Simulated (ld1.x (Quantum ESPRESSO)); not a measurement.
Building the PAW potential for thulium (PBE, scalar-relativistic).

Input for ld1.x (Quantum ESPRESSO) 7.5:

```
&input
   title='Tm', zed=69., rel=1, dft='PBE', iswitch=3,
   config='[Xe] 4f13 5d0 6s2 6p0',
   nld=3, rlderiv=3.35, eminld=-6.0, emaxld=5.0, deld=0.02
 /
 &inputp
   pseudotype=3, lpaw=.true., tm=.true., lloc=-1, rcloc=2.15,
   nlcc=.true., new_core_ps=.true.,
   which_augfun='BESSEL', rmatch_augfun=1.25,
   file_pseudopw='Tm.UPF', file_wfcaegen='ae.wfc', file_wfcncgen='nc.wfc', file_beta='beta', file_chi='chi', file_wfcusgen='us.wfc'
 /
6
5S  1  0   2.00   0.00  1.70  1.90  0.0
6S  2  0   2.00   0.00  1.70  1.90  0.0
5P  2  1   6.00   0.00  1.95  2.45  0.0
6P  3  1   0.00   0.00  1.95  2.45  0.0
5D  3  2   0.00   0.00  2.60  3.10  0.0
5D  3  2   0.00   1.15  2.60  3.10  0.0
 &test
   configts(1)='5s2 5p6 5d0 6s2 6p0'
 /
```

Command:

```bash
ld1.x < Tm.in > Tm.out
```

Resulting log (shortened: banner, matrices, multipoles, cross overlaps and the repeated all-electron block are left out):

```
Program LD1 v.7.5
     --------------------------- All-electron run ----------------------------

     Tm
     scalar relativistic calculation

     atomic number is 69.00
     dft =PBE   lsd =0 sic =0 latt =0  beta=0.20 tr2=1.0E-14
     Exchange-correlation= PBE
                           (   1   4   3   4   0   0   0)
     mesh =1269 r(mesh) = 101.07810 a.u. xmin = -7.00 dx = 0.01250
     1 Ry =  13.60569312 eV, c = 137.03599908

     n l     nl                  e(Ry)          e(Ha)          e(eV)
     1 0     1S 1( 2.00)     -4357.8710     -2178.9355    -59291.8555
     2 0     2S 1( 2.00)      -735.2324      -367.6162    -10003.3462
     2 1     2P 1( 6.00)      -649.0993      -324.5496     -8831.4458
     3 0     3S 1( 2.00)      -165.2394       -82.6197     -2248.1968
     3 1     3P 1( 6.00)      -139.1623       -69.5812     -1893.3997
     4 0     4S 1( 2.00)       -32.5497       -16.2749      -442.8614
     4 1     4P 1( 6.00)       -23.9831       -11.9915      -326.3060
     3 2     3D 1(10.00)      -106.9927       -53.4964     -1455.7104
     5 0     5S 1( 2.00)        -3.9229        -1.9615       -53.3744
     5 1     5P 1( 6.00)        -1.9771        -0.9886       -26.9003
     4 2     4D 1(10.00)       -12.6128        -6.3064      -171.6056
     4 3     4F 1(13.00)        -0.2272        -0.1136        -3.0906
     5 2     5D 1( 0.00)        -0.0579        -0.0290        -0.7884
     6 0     6S 1( 2.00)        -0.2847        -0.1424        -3.8741
     6 1     6P 1( 0.00)        -0.0823        -0.0411        -1.1196

     final scf error:  8.8E-15 reached in  29 iterations

     Etot =  -27134.947358 Ry,  -13567.473679 Ha, -369189.766667 eV

     Ekin =   29498.065845 Ry,   14749.032923 Ha,  401341.631609 eV
     Encl =  -66698.679213 Ry,  -33349.339606 Ha, -907481.761078 eV
     Eh   =   10635.946522 Ry,    5317.973261 Ha,  144709.424448 eV
     Exc  =    -570.280512 Ry,    -285.140256 Ha,   -7759.061647 eV

     normalization and overlap integrals

     s(1S/1S) =  1.000000  <r> =   0.0200  <r2> =    0.0005  r(max) =   0.0126
     s(2S/2S) =  1.000000  <r> =   0.0849  <r2> =    0.0085  r(max) =   0.0718
     s(2P/2P) =  1.000000  <r> =   0.0754  <r2> =    0.0069  r(max) =   0.0588
     s(3S/3S) =  1.000000  <r> =   0.2209  <r2> =    0.0558  r(max) =   0.2026
     s(3P/3P) =  1.000000  <r> =   0.2203  <r2> =    0.0562  r(max) =   0.2001
     s(4S/4S) =  1.000000  <r> =   0.4978  <r2> =    0.2798  r(max) =   0.4623
     s(4P/4P) =  1.000000  <r> =   0.5284  <r2> =    0.3178  r(max) =   0.4860
     s(3D/3D) =  1.000000  <r> =   0.1999  <r2> =    0.0469  r(max) =   0.1638
     s(5S/5S) =  1.000000  <r> =   1.2303  <r2> =    1.7071  r(max) =   1.0952
     s(5P/5P) =  1.000000  <r> =   1.4735  <r2> =    2.4818  r(max) =   1.2566
     s(4D/4D) =  1.000000  <r> =   0.5716  <r2> =    0.3795  r(max) =   0.4983
     s(4F/4F) =  1.000001  <r> =   0.8112  <r2> =    0.9293  r(max) =   0.4983
     s(5D/5D) =  1.000000  <r> =   3.7898  <r2> =   19.1453  r(max) =   2.1242
     s(6S/6S) =  1.000000  <r> =   3.9716  <r2> =   18.0393  r(max) =   3.3314
     s(6P/6P) =  1.000000  <r> =   5.8760  <r2> =   40.1292  r(max) =   4.6688

     ------------------------ End of All-electron run ------------------------

     --------------------- Generating PAW atomic setup --------------------

      Generating local potential from pseudized AE potential:
      Matching radius rcloc =   2.1500

      Local pseudo, rcloc= 2.151 Estimated cut-off energy=     5.41 Ry

      Computing core charge for nlcc:

       r > 0.98 : true rho core
      Core charge pseudized with two Bessel functions
      Integrated core pseudo-charge :  25.45
      Wfc-us  5S rcutus= 1.898  Estimated cut-off energy=    15.09 Ry
      Wfc-us  6S rcutus= 1.898  Estimated cut-off energy=    30.00 Ry
      Wfc-us  5P rcutus= 2.437  Estimated cut-off energy=    14.41 Ry
      Wfc-us  6P rcutus= 2.437  Estimated cut-off energy=    26.81 Ry
      Wfc-us  5D rcutus= 3.130  Estimated cut-off energy=    11.50 Ry
      Wfc-us  5D rcutus= 3.130  Estimated cut-off energy=    21.37 Ry

     Required augmentation: BESSEL   radius:    1.250000
     Suggested rho cutoff for augmentation:  62.88 Ry

     Estimated PAW energy = -624.555331 Ryd

     ------------------- End of pseudopotential generation -------------------

     Computing logarithmic derivative in   3.35235
     Computing logarithmic derivative in   3.35235
     Computing the partial wave expansion
     R is outside the sphere for l=    0 j= 0.00
     R is outside the sphere for l=    0 j= 0.00
     R is outside the sphere for l=    1 j= 0.00
     R is outside the sphere for l=    1 j= 0.00
     R is outside the sphere for l=    2 j= 0.00
     R is outside the sphere for l=    2 j= 0.00

     ---------------------- Testing the pseudopotential ----------------------

     Tm
     scalar relativistic calculation

     atomic number is 69.00   valence charge is 10.00
     dft = SLA  PW   PBX  PBC   lsd =0 sic =0 latt =0  beta=0.20 tr2=1.0E-14
     mesh =1269 r(mesh) = 101.07810 xmin = -7.00 dx = 0.01250

     n l     nl             e AE (Ry)        e PS (Ry)    De AE-PS (Ry)
     1 0     5S   1( 2.00)       -3.92295       -3.92286       -0.00009
     2 1     5P   1( 6.00)       -1.97713       -1.97709       -0.00004
     3 2     5D   1( 0.00)       -0.05795       -0.05796        0.00001
     2 0     6S   1( 2.00)       -0.28474       -0.28474       -0.00001
     3 1     6P   1( 0.00)       -0.08229       -0.08228       -0.00001

     eps = 6.9E-16  iter = 12

     Etot =  -27134.947358 Ry,  -13567.473679 Ha, -369189.766667 eV
     Etotps =  -624.555325 Ry,    -312.277662 Ha,   -8497.508085 eV

     Ekin =     153.029779 Ry,      76.514890 Ha,    2082.076215 eV
     Encl =    -258.347748 Ry,    -129.173874 Ha,   -3515.000176 eV
     Ehrt =      51.043716 Ry,      25.521858 Ha,     694.485131 eV
     Ecxc =    -570.281072 Ry,    -285.140536 Ha,   -7759.069255 eV
     (Ecc =     -75.107801 Ry,     -37.553900 Ha,   -1021.893690 eV)

     ---------------------- End of pseudopotential test ----------------------
```

The ghost test of this file was not conclusive. Its overlap operator is not positive definite in a basis up to 400 Ry (lowest eigenvalue s -0.06, p -4.34, d -12023.69), so the file is unfit for use: the generalised eigenproblem breaks down once the basis is large enough, and its test numbers describe a broken file.

Generation and configuration tests took about 4.5 s on one core of a shared server CPU.

Transferability test of the new file with ld1.x, input:

```
&input
   title='Tm', zed=69., rel=1, dft='PBE', iswitch=2,
   config='[Xe] 4f13 5d0 6s2 6p0'
 /
 &test
   file_pseudo='Tm.UPF', nconf=8,
   configts(1)='5s2 5p6 5d0 6s2 6p0',
   configts(2)='5s2 5p6 5d0 6s1 6p0',
   configts(3)='5s2 5p6 5d0 6s0 6p0',
   configts(4)='5s2 5p6 5d0 6s1.5 6p0',
   configts(5)='5s2 5p6 5d0 6s0 6p1',
   configts(6)='5s2 5p6 5d0 6s1 6p1',
   configts(7)='5s1 5p6 5d0 6s2 6p0',
   configts(8)='5s2 5p6 5d0 6s0 6p2'
 /
```

```bash
ld1.x < Tm.test.in > Tm.test.out
```

Pseudopotential blocks of its output, shortened (energy terms left out):

```
     ---------------------- Testing the pseudopotential ----------------------

     n l     nl             e AE (Ry)        e PS (Ry)    De AE-PS (Ry)
     1 0     5S   1( 2.00)       -3.92295       -3.92286       -0.00009
     2 1     5P   1( 6.00)       -1.97713       -1.97709       -0.00004
     3 2     5D   1( 0.00)       -0.05795       -0.05796        0.00001
     2 0     6S   1( 2.00)       -0.28474       -0.28474       -0.00001
     3 1     6P   1( 0.00)       -0.08229       -0.08228       -0.00001

     eps = 6.8E-16  iter = 12

     Etot =  -27134.947358 Ry,  -13567.473679 Ha, -369189.766667 eV
     Etotps =  -624.555325 Ry,    -312.277662 Ha,   -8497.508085 eV

     ---------------------- End of pseudopotential test ----------------------

          ---------------------- Testing the pseudopotential ----------------------

     n l     nl             e AE (Ry)        e PS (Ry)    De AE-PS (Ry)
     1 0     5S   1( 2.00)       -4.41771       -4.43978        0.02207  !
     2 1     5P   1( 6.00)       -2.47088       -2.48619        0.01530  !
     3 2     5D   1( 0.00)       -0.48238       -0.48499        0.00261
     2 0     6S   1( 1.00)       -0.67366       -0.67775        0.00409
     3 1     6P   1( 0.00)       -0.40459       -0.40897        0.00438

     eps = 3.9E-15  iter = 16

     Etot =  -27134.472786 Ry,  -13567.236393 Ha, -369183.309784 eV
     Etotps =  -624.078897 Ry,    -312.039448 Ha,   -8491.025957 eV
     dEtot_ae =       0.474572 Ry
     dEtot_ps =       0.476428 Ry,   Delta E=      -0.001856 Ry

     ---------------------- End of pseudopotential test ----------------------

          ---------------------- Testing the pseudopotential ----------------------

     n l     nl             e AE (Ry)        e PS (Ry)    De AE-PS (Ry)
     1 0     5S   1( 2.00)       -4.99841       -5.05489        0.05647  !
     2 1     5P   1( 6.00)       -3.04736       -3.08606        0.03870  !
     3 2     5D   1( 0.00)       -0.98717       -0.99226        0.00508  !
     2 0     6S   1( 0.00)       -1.10751       -1.12484        0.01733  !
     3 1     6P   1( 0.00)       -0.76244       -0.79280        0.03036  !

     eps = 9.4E-16  iter = 17

     Etot =  -27133.583487 Ry,  -13566.791744 Ha, -369171.210254 eV
     Etotps =  -623.181134 Ry,    -311.590567 Ha,   -8478.811271 eV
     dEtot_ae =       1.363871 Ry
     dEtot_ps =       1.374190 Ry,   Delta E=      -0.010319 Ry

     ---------------------- End of pseudopotential test ----------------------

          ---------------------- Testing the pseudopotential ----------------------

     n l     nl             e AE (Ry)        e PS (Ry)    De AE-PS (Ry)
     1 0     5S   1( 2.00)       -4.15829       -4.16771        0.00942  !
     2 1     5P   1( 6.00)       -2.21226       -2.21883        0.00657  !
     3 2     5D   1( 0.00)       -0.25812       -0.25942        0.00130
     2 0     6S   1( 1.50)       -0.47252       -0.47404        0.00152
     3 1     6P   1( 0.00)       -0.23604       -0.23727        0.00124

     eps = 4.0E-15  iter = 15

     Etot =  -27134.758705 Ry,  -13567.379353 Ha, -369187.199910 eV
     Etotps =  -624.366286 Ry,    -312.183143 Ha,   -8494.936081 eV
     dEtot_ae =       0.188653 Ry
     dEtot_ps =       0.189039 Ry,   Delta E=      -0.000386 Ry

     ---------------------- End of pseudopotential test ----------------------

          ---------------------- Testing the pseudopotential ----------------------

     n l     nl             e AE (Ry)        e PS (Ry)    De AE-PS (Ry)
     1 0     5S   1( 2.00)       -4.52849       -4.53216        0.00367
     2 1     5P   1( 6.00)       -2.57960       -2.58061        0.00101
     3 2     5D   1( 0.00)       -0.56283       -0.55873       -0.00410
     2 0     6S   1( 0.00)       -0.73553       -0.73489       -0.00064
     3 1     6P   1( 1.00)       -0.46086       -0.46333        0.00247

     eps = 8.3E-16  iter = 41

     Etot =  -27134.200772 Ry,  -13567.100386 Ha, -369179.608838 eV
     Etotps =  -623.808277 Ry,    -311.904139 Ha,   -8487.343985 eV
     dEtot_ae =       0.746587 Ry
     dEtot_ps =       0.747048 Ry,   Delta E=      -0.000461 Ry

     ---------------------- End of pseudopotential test ----------------------
```

The test run then stopped with an error in new_paw_hamiltonian: “negative rho”.
